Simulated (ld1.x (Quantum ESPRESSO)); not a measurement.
# Pseudopotential generation for zirconium: PAW, PBE, fully relativistic.

- Element: zirconium
- Generator: ld1.x (Quantum ESPRESSO) 7.5
- Type: PAW
- Functional: PBE
- Relativity: fully relativistic
- Frozen core: [Ar] 3d10
- Valence charge: 12
- Reference configuration: 4s2 4p6 4d2 5s0 5p0 (charge +2)
- Partial waves: 4s (bound): rcut 1.85, rcutus 2.30 bohr; 5s (bound, empty): rcut 1.85, rcutus 2.30 bohr; 4p (bound): rcut 1.75, rcutus 2.10 bohr; 5p (bound, empty): rcut 1.75, rcutus 2.10 bohr; 4d (bound): rcut 1.95, rcutus 2.40 bohr; 4d channel at -0.1 Ry: rcut 1.95, rcutus 2.40 bohr
- Local potential: all-electron potential smoothed inside 2.30 bohr (lloc = -2)
- Core correction: Bessel-smoothed model core inside 1.45 bohr
- Augmentation charge: BESSEL, radius 1.60 bohr

Open shells are filled in proportion to 2j + 1 (rel_dist='average').

All-electron outer shells of the reference configuration (PBE, scalar-relativistic, ld1.x):

| shell | level (eV) | outermost node (bohr) | outermost maximum (bohr) |
| --- | --- | --- | --- |
| 3d | -189.26 | – | 0.35 |
| 4s | -68.99 | 0.55 | 1.08 |
| 4p | -46.92 | 0.56 | 1.17 |
| 4d | -17.30 | 0.58 | 1.57 |
| 5s | -16.04 | 1.45 | 2.85 |
| 5p | -11.67 | 1.66 | 3.44 |

Calculated quality:

```
Largest excitation error : +4.2 meV (all-electron minus pseudo) for 4s2 4p6 4d2 5s2 5p0, out of 7 test configurations
```

The ghost test of this file was not conclusive.

Generation and tests took about 2.9 s on one core of a shared server CPU.
